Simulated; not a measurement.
Input file:

```yaml
crystal:
  periodic: [false, false, false]
  atoms:
    - { symbol: H, position_ang: [-1.336692, -0.320975, -0.582215] }
    - { symbol: Cl, position_ang: [-1.82376, -1.240092, 0.214306] }
    - { symbol: Si, position_ang: [1.140923, 0.629729, 0.044027] }
    - { symbol: F, position_ang: [0.46834, 0.936781, 1.462304] }
    - { symbol: F, position_ang: [0.021137, 0.913806, -1.093163] }
    - { symbol: F, position_ang: [1.529952, -0.91925, -0.045259] }
magnetization:
  spin_polarized: true
  initial_magnetization: 1
basis:
  gaussian: { orbitals: def2-SVP }
hamiltonian:
  xc: cam_b3lyp
  dispersion: d4
relax:
  f_tol: 0.03
  max_steps: 50
```

Command:

```bash
$ dft run input.yaml --threads 4 --pin off --max-ram 5120MiB --backend cpu --events-out ev --progress --plain --runs-dir out
```

Hardware: 4 threads of Arm Neoverse N1 (shared host).

Task: Roughly how long does this run take, and how much memory?

Result: 26 s, with a peak of 0.27 GiB, for 9 ionic steps.
